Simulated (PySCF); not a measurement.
# Computed vibrations of [OsO2(CN)2]2+

[OsO2(CN)2]2+ (singlet). PySCF 2.14.0, RKS B3LYP, Os def2-SVP with ECP60, O def2-SVP, C def2-SVP, N def2-SVP; non-relativistic Hamiltonian with scalar-relativistic core potentials where named; density fitting; no spin-orbit coupling. Central differences of gradients.

```xyz
7

Os    0.2191    0.2191    0.0000
O     1.8564   -0.0096    0.0000
O    -0.0096    1.8564    0.0000
C    -2.0905   -1.1011    0.0000
N    -2.4074    0.0291    0.0000
C    -1.1011   -2.0905    0.0000
N     0.0291   -2.4074    0.0000
```

Run from Python with OMP_NUM_THREADS=2. Where DIIS fails, smearing, a level shift and second-order steps follow.
It took 66 s on 2 threads of Arm Neoverse V2, on a shared host.

What are the harmonic wavenumbers and infrared intensities?

Modes are labelled in C2v; negative numbers are unstable modes, those under 60 cm⁻¹ near the noise; a finer grid moves soft modes by up to 10 cm⁻¹.
| cm⁻¹ | km/mol | symmetry |
| --- | --- | --- |
| -172 | – | b2 |
| -108 | – | a2 |
| -51 | – | b1 |
| 118 | 25.5 | a1 |
| 150 | 0.1 | b2 |
| 189 | 13.4 | a1 |
| 212 | 16.4 | b1 |
| 388 | 0.0 | a1 |
| 479 | 1.5 | b2 |
| 501 | 0.0 | a2 |
| 998 | 15.2 | a1 |
| 1003 | 19.2 | b2 |
| 1091 | 7.3 | a1 |
| 2163 | 17.4 | b2 |
| 2319 | 33.6 | a1 |

Is this a minimum?

No: 3 unstable; the lowest moves the atoms so:
```
Os  -0.07  0.07  0.00
O   -0.10 -0.22  0.00
O    0.22  0.10  0.00
C    0.32 -0.04  0.00
N    0.58  0.04  0.00
C    0.04 -0.32  0.00
N   -0.04 -0.58  0.00
```
